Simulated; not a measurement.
`O=CCB(F)F` + `COCN` → `COB(F)F` + `NCCC=O`  (formal exchange of groups at a B–C bond)

Program: an electronic-structure code. Geometries: PBE0-D4/def2-TZVP. ΔE: electronic, gas phase. CCSD(T)/CBS is the MP2 limit (def2-TZVPP, def2-QZVPP) plus CCSD(T) − MP2 in def2-TZVPP, frozen cores. This one scheme is used for every species. Functionals use def2-TZVPP. Each species was taken in one conformer, which may not be the lowest.

`O=CCB(F)F`:

Cartesian coordinates in Å:
```
O 1.356 1.825 0.333
C 1.018 0.814 -0.215
C -0.398 0.322 -0.265
B -0.608 -1.039 0.484
F 0.328 -1.970 0.497
F -1.736 -1.316 1.105
H 1.764 0.165 -0.720
H -1.082 1.090 0.099
H -0.642 0.110 -1.317
```

`COCN`:

Z-matrix (Å, degrees):
```
C
O 1 1.400
H 1 1.100 2 111.4
H 1 1.090 2 107.6 3 119.0
H 1 1.098 2 112.4 3 -122.0
C 2 1.415 1 113.6 3 55.3
N 6 1.428 2 116.9 1 70.1
H 6 1.091 2 104.6 1 -169.4
H 6 1.099 2 109.3 1 -53.1
H 7 1.011 6 111.6 2 54.6
H 7 1.010 6 112.9 2 -68.6
```

`COB(F)F`:

Z-matrix (Å, degrees):
```
C
O 1 1.417
H 1 1.091 2 111.8
H 1 1.091 2 108.6 3 120.8
H 1 1.091 2 108.6 3 -120.8
B 2 1.338 1 122.7 3 0.0
F 6 1.328 2 123.0 1 -0.0
F 6 1.321 2 119.2 1 180.0
```

`NCCC=O`:

Z-matrix (Å, degrees):
```
C
C 1 1.523
N 1 1.452 2 110.1
H 1 1.101 2 108.9 3 125.7
H 1 1.095 2 109.0 3 -118.3
C 2 1.497 1 111.7 3 171.2
H 2 1.093 1 111.6 3 -66.6
H 2 1.097 1 107.8 3 52.5
H 3 1.013 1 110.4 2 64.1
H 3 1.012 1 110.6 2 -177.8
O 6 1.200 2 125.2 1 123.1
H 6 1.114 2 114.6 1 -56.7
```

| level | ΔE (kcal/mol) |
| --- | --- |
| PBE | -27.6 |
| CCSD/CBS(def2) | -32.1 |

Problem. What does CCSD(T)/CBS give? (Estimate.)

Solution. The program gave: -31.4 kcal/mol. The listed levels differ from it by 3.8, -0.7 kcal/mol.

Largest T1 diagnostic among the species: 0.014.

From PBE to PBE0 (25 % exact exchange), in def2-TZVPP and without D4, ΔE moves by −1.9 kcal/mol. In def2-TZVPP, CCSD(T) changes the Hartree–Fock value by +2.6 kcal/mol (the triples alone add +0.6 kcal/mol) and MP2 changes it by +2.0 kcal/mol.

CCSD(T)/CBS has its own doubt, a few kJ/mol and more with outer-core shells, so smaller differences from it don't rank the levels.

Wall times of runs on species here (8 to 12 atoms): PBE0-D4/def2-TZVPP single point (4 runs), 1.9 to 2.8 s each on 2 to 4 threads; PBE0-D4/def2-TZVP relaxation (4 runs), 19 to 60 s each on 2 to 4 threads; CCSD(T)/def2-QZVPP single point, 47 s on one NVIDIA H100 GPU, with 2 threads; CCSD(T)/def2-TZVPP single point (4 runs), 16 s to 2.8 min each on 2 to 4 threads, plus one NVIDIA H100 GPU for one of the runs. They ran on various AMD EPYC and Arm Neoverse processors (where recorded). Some hosts and some GPUs were shared, so the times are rough. The program was a development build.
